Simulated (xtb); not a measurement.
Cl3Se (SMILES Cl[Se](Cl)Cl), doublet, at a GFN2-xTB geometry (the spin is typed, not shown lowest).

Input for xtb:
```
$ xtb mol.xyz --gfn 2 --uhf 1 --json

# file mol.xyz
4

Se    -0.32499505     0.23694298     0.17644579
Cl    -1.55314458    -1.69638058    -0.03985971
Cl     0.72235464     2.01762413    -0.83603265
Cl     1.48078005    -0.79512952     0.52300078
```

Predict the dipole moment from xtb with GFN2-xTB.

1.10 D

Give the total energy at the level GFN2-xTB.

-16.8500 Eh

Estimate the partial charges in atom order that GFN2-xTB returns for this input.

Se1 0.20, Cl2 -0.12, Cl3 -0.12, Cl4 0.05
